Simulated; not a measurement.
Ionisation ladder of radon, from Rn to Rn21+. Each ion is in the ground configuration listed by NIST, and IE = E(next ion) - E(this ion). All-electron calculation, scalar-relativistic Kohn-Sham, exchange-only LDA, spin-polarised, spherical densities, point nucleus; open shells are filled with parallel spins first (spin-orbit coupling, left out, can overturn this in heavy ions). Program: a radial shooting solver on a logarithmic mesh with Libxc functionals.

| species | configuration | E (hartree) | IE, Delta-SCF (eV) | -e(HOMO) (eV) | HOMO | <r> HOMO (bohr) | IE, NIST (eV) | kind | error (eV) |
|---|---|---|---|---|---|---|---|---|---|
| Rn | [Rn] | -23535.2960 | 10.530 | 6.722 | 6p | 2.50 | 10.749 | exp. | -0.218 |
| Rn+ | [Hg] 6p5 | -23534.9090 | 18.642 | 14.486 | 6p down | 2.37 | 19.0 | theory | -0.348 |
| Rn2+ | [Hg] 6p4 | -23534.2240 | 27.230 | 22.901 | 6p down | 2.26 | 29 | semi-emp. | -2.170 |
| Rn3+ | [Hg] 6p3 | -23533.2233 | 39.639 | 34.712 | 6p up | 2.17 | 37 | theory | +2.739 |
| Rn4+ | [Hg] 6p2 | -23531.7666 | 49.770 | 44.675 | 6p up | 2.10 | 53 | theory | -3.130 |
| Rn5+ | [Hg] 6p1 | -23529.9375 | 60.121 | 54.959 | 6p up | 2.03 | 64 | theory | -3.879 |
| Rn6+ | [Hg] | -23527.7281 | 90.341 | 84.180 | 6s | 1.68 | 88 | theory | +2.341 |
| Rn7+ | [Xe] 4f14 5d10 6s1 | -23524.4082 | 104.56 | 98.200 | 6s up | 1.65 | 102 | theory | +2.6 |
| Rn8+ | [Xe] 4f14 5d10 | -23520.5656 | 154.84 | 144.86 | 5d | 1.04 | 154 | theory | +0.8 |
| Rn9+ | [Xe] 4f14 5d9 | -23514.8753 | 175.28 | 165.06 | 5d down | 1.02 | 174 | theory | +1.4 |
| Rn10+ | [Xe] 4f14 5d8 | -23508.4337 | 196.21 | 185.77 | 5d down | 1.00 | 195 | theory | +1.2 |
| Rn11+ | [Xe] 4f14 5d7 | -23501.2232 | 217.56 | 206.92 | 5d down | 0.987 | 218 | theory | -0.4 |
| Rn12+ | [Xe] 4f14 5d6 | -23493.2282 | 239.24 | 228.47 | 5d down | 0.972 | 240 | theory | -0.8 |
| Rn13+ | [Xe] 4f14 5d5 | -23484.4361 | 268.11 | 256.76 | 5d up | 0.957 | 264 | theory | +4.1 |
| Rn14+ | [Xe] 4f14 5d4 | -23474.5833 | 291.34 | 279.81 | 5d up | 0.944 | 293 | theory | -1.7 |
| Rn15+ | [Xe] 4f14 5d3 | -23463.8766 | 314.96 | 303.25 | 5d up | 0.930 | 317 | theory | -2.0 |
| Rn16+ | [Xe] 4f14 5d2 | -23452.3020 | 338.91 | 327.06 | 5d up | 0.918 | 342 | theory | -3.1 |
| Rn17+ | [Xe] 4f14 5d1 | -23439.8472 | 363.14 | 351.17 | 5d up | 0.906 | 367 | theory | -3.9 |
| Rn18+ | [Xe] 4f14 | -23426.5020 | 484.73 | 471.40 | 5p | 0.801 | 488 | theory | -3.3 |
| Rn19+ | [Kr] 4d10 4f14 5s2 5p5 | -23408.6886 | 512.12 | 498.77 | 5p down | 0.793 | 520 | theory | -7.9 |
| Rn20+ | [Kr] 4d10 4f14 5s2 5p4 | -23389.8686 | 539.41 | 526.18 | 5p down | 0.786 | 550 | theory | -10.6 |
| Rn21+ | [Kr] 4d10 4f14 5s2 5p3 | -23370.0455 | 574.00 | 560.14 | 5p up | 0.779 | 580 | theory | -6.0 |

Reference values: NIST Atomic Spectra Database (exp. = measured, semi-emp. = semi-empirical, theory = theoretical value adopted there). Errors are taken from the NIST values before rounding. The ionisation energy per charge of the ion left behind rises most, in proportion, at Rn8+ ([Xe] 4f14 5d10), from 13.070 to 17.205 eV. Open shells are spherical and high-spin; term and fine-structure splittings are not resolved. Spin-orbit splitting is averaged out at the scalar-relativistic level.

Timing: 23 timed runs behind this took 0.28 to 0.35 s of wall time each (median 0.31 s), on one thread (processor not recorded).
